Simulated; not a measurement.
Reactions of `BC(F)(F)F`.

Program: an electronic-structure code. Geometries: PBE0-D4/def2-TZVP. ΔE: electronic, gas phase. CCSD(T)/CBS is the MP2 limit (def2-TZVPP, def2-QZVPP) plus CCSD(T) − MP2 in def2-TZVPP, frozen cores. This one scheme is used for every species. Double bonds are as drawn, so ΔE can hold a change between cis and trans. DFT in def2-TZVPP. def2 core potentials past Kr. For Br, Sn outer-core shells are correlated without core-valence functions, which leaves a few kJ/mol of doubt a bond. Scalar relativity is left out up to krypton. Each species was taken in one conformer, which may not be the lowest. Close contacts that the SMILES don't draw, and that count in the energies: Cl···B 2.18 Å in `B[SiH](N)Cl`; Cl···B 2.37 Å in `BC(=O)CCl`.

| reaction | CCSD(T)/CBS(def2) (eV) |
| --- | --- |
| `BC(F)(F)F` + `B[SiH2]CBr` → `B[SiH2]B` + `FC(F)(F)CBr` | 0.17 |
| `BC(F)(F)F` + `OCF` → `BOCF` + `FC(F)F` | ? |
| `BC(F)(F)F` + `C/C(O)=C/Br` → `B/C=C(\C)O` + `FC(F)(F)Br` | -0.28 |
| `BC(F)(F)F` + `N=C([SiH3])S` → `BSC(=N)[SiH3]` + `FC(F)F` | ? |
| `BC(F)(F)F` + `O[SiH2]C(F)Cl` → `B[SiH2]O` + `FC(Cl)C(F)(F)F` | 0.37 |
| `BC(F)(F)F` + `OB1CO1` → `BOB1CO1` + `FC(F)F` | -1.45 |
| `BC(F)(F)F` + `B1C=C1` → `BB1C=C1` + `FC(F)F` | -0.31 |
| `BC(F)(F)F` + `C=C[SiH](N)Cl` → `B[SiH](N)Cl` + `C=CC(F)(F)F` | 0.39 |
| `BC(F)(F)F` + `O=CCCl` → `BC(=O)CCl` + `FC(F)F` | -0.27 |
| `BC(F)(F)F` + `[OH][SnH2][F]` → `[F][SnH2][O]C(F)(F)F` + BH₃ | ? |

**Question.** Fill in the missing values. (Estimate.)

**Answer.** The program gave: `BC(F)(F)F` + `OCF` → `BOCF` + `FC(F)F`: -1.63 eV; `BC(F)(F)F` + `N=C([SiH3])S` → `BSC(=N)[SiH3]` + `FC(F)F`: -1.25 eV; `BC(F)(F)F` + `[OH][SnH2][F]` → `[F][SnH2][O]C(F)(F)F` + BH₃: -0.03 eV.

Largest T1 diagnostic: 0.015, for `BSC(=N)[SiH3]`.

Wall-clock times of runs on species here (4 to 12 atoms): PBE0-D4/def2-TZVPP single point (27 runs), 0.45 to 6.5 s each; PBE0-D4/def2-TZVP vibrational analysis (22 runs), 3.5 s to 3.1 min each. They ran on 2 to 4 threads of various AMD EPYC, Arm Neoverse and Intel Xeon processors (where recorded). Some hosts were shared, so the times are rough. The program was a development build.
